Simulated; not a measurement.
Consider the redistribution: `FCO[SiH2][SeH]` + `CB(Cl)Br` → `FCO[SiH2]Br` + `CB(Cl)[SeH]`.

Computed with an electronic-structure code on PBE0-D4/def2-TZVP structures; ΔE is electronic, products minus reactants. CCSD(T)/CBS adds triple-zeta CCSD(T) − MP2 to the extrapolated MP2 energy (def2 sets, frozen cores). Functionals use def2-TZVPP. B3LYP here is the variant with VWN-RPA as its local correlation; programs differ in this. For Br, Se outer-core shells are correlated without core-valence functions, which leaves a few kJ/mol of doubt a bond. Scalar relativity is left out up to krypton. One conformer a species, not always the lowest.

Task: Is it downhill or uphill in electronic energy at CCSD(T)/CBS, and by how much? (An estimate is asked.)

Result: Computed: Downhill: ΔE = -26.6 kJ/mol.

Task: What do these levels give: PBE-D4, r2SCAN-D4, B3LYP-D4, ωB97X-V, B2PLYP, PBE, PBE0, B3LYP, HF/def2-TZVPP, HF/def2-QZVPP, HF/CBS(def2), CCSD/CBS(def2)? (Estimate.)

Result: The calculation gave: PBE-D4 -22.8, r2SCAN-D4 -25.3, B3LYP-D4 -25.3, ωB97X-V -25.0, B2PLYP -25.9, PBE -22.8, PBE0 -24.2, B3LYP -25.2, HF/def2-TZVPP -28.5, HF/def2-QZVPP -28.8, HF/CBS(def2) -28.9, CCSD/CBS(def2) -27.0 kJ/mol.

Largest T1 diagnostic among the species: 0.011.

Wall times of runs on species here (7 to 10 atoms): PBE-D4/def2-TZVPP single point (4 runs), 1.3 to 4.1 s each; PBE0-D4/def2-TZVP vibrational analysis (2 runs), 99 s to 3.1 min each. They ran on 2 to 4 threads of various Arm Neoverse and Intel Xeon processors (where recorded). Some hosts were shared with other jobs. The program was a development build.
